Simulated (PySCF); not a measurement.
**Steps of a relaxation of Eu(Cp)(SH)2**

Eu(Cp)(SH)2 (singlet in the valence; each metal's 4f electrons, 6 of them, lie in its core potential, out of spins and levels). PySCF 2.14.0, RKS PBE0, Eu lcecp-1-SVP with ECP52, C def2-SVP, H def2-SVP, S def2-SVP; non-relativistic Hamiltonian with scalar-relativistic core potentials where named; density fitting; no spin-orbit coupling. Origin of the start: template. Columns: position (Å) and force (eV/Å). Energies are counted from the last step; some of the 29 steps are shown. Forces carry noise of the integration grid, about 0.01 to 0.03 eV/Å.

Run from Python with OMP_NUM_THREADS=4. Where DIIS fails, smearing, a level shift and second-order steps follow.
It took 4.8 min on 4 threads of Arm Neoverse V2 (shared host), from the converged density of the start.

```xyz
15
step 0  E = 0.653 eV
Eu    0.0000    0.0000   -0.1035     0.00    0.00   -2.87
C     0.6050    1.0479    2.2034    -0.01   -0.37    0.28
C    -0.8096    0.8992    2.2034     0.02   -0.35    0.40
C    -1.1054   -0.4922    2.2034     0.10    0.24    0.51
C     0.1265   -1.2034    2.2034     0.02    0.37    0.21
C     1.1836   -0.2516    2.2034    -0.13    0.10    0.55
H     1.1500    1.9919    2.2534     0.03    0.00   -0.07
H    -1.5390    1.7092    2.2534    -0.03   -0.02   -0.08
H    -2.1012   -0.9355    2.2534     0.00    0.03   -0.10
H     0.2404   -2.2874    2.2534     0.01   -0.02   -0.05
H     2.2497   -0.4782    2.2534    -0.02    0.02   -0.11
S     2.0438    0.0000   -1.9296    -0.16    0.31    0.64
H     2.2899   -1.3000   -2.1495    -0.01   -0.27    0.03
S    -2.0438    0.0000   -1.9296     0.16   -0.31    0.63
H    -2.2899    1.3000   -2.1495     0.01    0.27    0.03
```

```xyz
15
step 9  E = 0.222 eV
Eu   -0.0044   -0.0028   -0.2250    -0.01    0.00   -0.18
C     0.6268    1.0287    2.1550     0.00    0.02    0.09
C    -0.7910    0.9086    2.1601     0.01    0.02    0.07
C    -1.1136   -0.4655    2.1686     0.01   -0.01    0.06
C     0.1033   -1.1976    2.1494     0.00   -0.02    0.10
C     1.1781   -0.2721    2.1659     0.00   -0.01    0.04
H     1.1945    1.9601    2.1960    -0.01    0.00   -0.03
H    -1.5084    1.7296    2.1969     0.00    0.01   -0.03
H    -2.1200   -0.8840    2.1940    -0.01   -0.01   -0.04
H     0.1974   -2.2844    2.1983     0.00    0.00   -0.03
H     2.2396   -0.5180    2.1835     0.00    0.00   -0.03
S     2.3187    0.0755   -1.5318    -0.10   -0.54   -0.22
H     2.0515   -1.0923   -2.2159     0.06    0.57    0.22
S    -2.3078   -0.0822   -1.5684     0.02    0.17   -0.02
H    -2.0648    1.0965   -2.2048     0.03   -0.20    0.01
```

```xyz
15
step 19  E = 0.023 eV
Eu   -0.0327   -0.0055   -0.1749     0.00   -0.01    0.00
C     0.7517    0.9453    2.2188     0.00    0.00    0.02
C    -0.6690    0.9990    2.2266     0.01    0.00    0.02
C    -1.1588   -0.3291    2.2429     0.01    0.00    0.01
C    -0.0423   -1.2038    2.2218     0.00    0.00    0.02
C     1.1387   -0.4149    2.2216    -0.01    0.00   -0.01
H     1.4293    1.8011    2.2424    -0.02   -0.02   -0.02
H    -1.2798    1.9037    2.2654     0.02   -0.02   -0.02
H    -2.2087   -0.6248    2.2745     0.02    0.00   -0.02
H    -0.0837   -2.2947    2.2649     0.00    0.03   -0.02
H     2.1636   -0.7892    2.2354    -0.03    0.01   -0.02
S     2.2839    0.2708   -1.4206    -0.04   -0.08   -0.12
H     1.8316   -0.1520   -2.6338     0.02    0.10    0.16
S    -2.3056   -0.3121   -1.5033     0.01    0.06   -0.04
H    -1.8182    0.2064   -2.6602     0.00   -0.08    0.05
```

Problem. Where does the relaxation end?

Solution. It converges at step 28 in C1:
```xyz
15
step 28  E = 0
Eu   -0.0576   -0.0179   -0.1667
C     0.8202    0.8898    2.2123
C    -0.5917    1.0423    2.2334
C    -1.1741   -0.2490    2.2601
C    -0.1233   -1.1990    2.2317
C     1.1096   -0.4941    2.2116
H     1.5549    1.6960    2.2100
H    -1.1353    1.9882    2.2711
H    -2.2411   -0.4717    2.2987
H    -0.2419   -2.2836    2.2682
H     2.1056   -0.9386    2.2076
S     2.2559    0.4030   -1.3618
H     1.7334    0.3471   -2.6117
S    -2.2979   -0.4431   -1.5153
H    -1.7169   -0.2693   -2.7277
```

Problem. How did the contacts change?

Solution. 
```tsv
contact	start (Å)	end (Å)
Eu1–C3 (Cp)	2.605	2.678
Eu1–S12 (SH)	2.741	2.638
Eu1–S14 (SH)	2.741	2.649
Eu1–C5 (Cp)	2.605	2.674
```


No frequency check is given that shows the relaxed geometry to be a minimum. An lcecp potential fixes the number of 4f electrons, so in runs with it no electron can move into or out of that shell.
